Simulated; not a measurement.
The gradient vanishes at this geometry of Cl2Ge2H2 (point group C1).

```xyz
6

Ge    -0.7004    -0.5743     0.0982
Ge     1.4162    -0.0525    -1.1999
Cl     2.6990     0.2643     0.5947
Cl    -0.4330     1.6324    -0.6154
H     -2.1008    -0.8989    -0.5089
H     -0.8811    -0.3711     1.6312
```
Charge 0, spin multiplicity 1.

Question: Is this stationary point a minimum or a saddle point for PBE/def2-TZVP, restricted as run? Give the evidence from the Hessian.

Answer: Minimum. Harmonic wavenumbers (cm⁻¹): 89, 97, 140, 225, 315, 330, 365, 530, 603, 824, 2007, 2047.
